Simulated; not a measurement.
Values are calculated unless marked as measured or tabulated.
All-electron atom: I III in [Kr] 4d10 5s2 5p3. Code: a radial shooting solver on a logarithmic mesh with Libxc functionals. Model: scalar-relativistic Kohn-Sham, r2SCAN, spin-polarised, spherical densities, finite nucleus; open shells are filled with parallel spins first (spin-orbit coupling, left out, can overturn this in heavy ions); meta-GGA in the generalised Kohn-Sham scheme; Fermi nuclear charge, rms radius 4.75 fm.

X-ray form factor f0, the Fourier transform of the density (f0(0) = 51):

sin(theta)/lambda (1/angstrom)  f0 (electrons)
0.05                                    50.255
0.1                                     48.235
0.15                                    45.450
0.2                                     42.423
0.25                                    39.490
0.3                                     36.789
0.4                                     32.080
0.5                                     28.117
0.6                                     24.834
0.8                                     20.184
1                                       17.276
1.25                                    14.554
1.5                                     12.102
2                                        8.216

The run behind this took 0.17 s of wall time on one thread (processor not recorded).
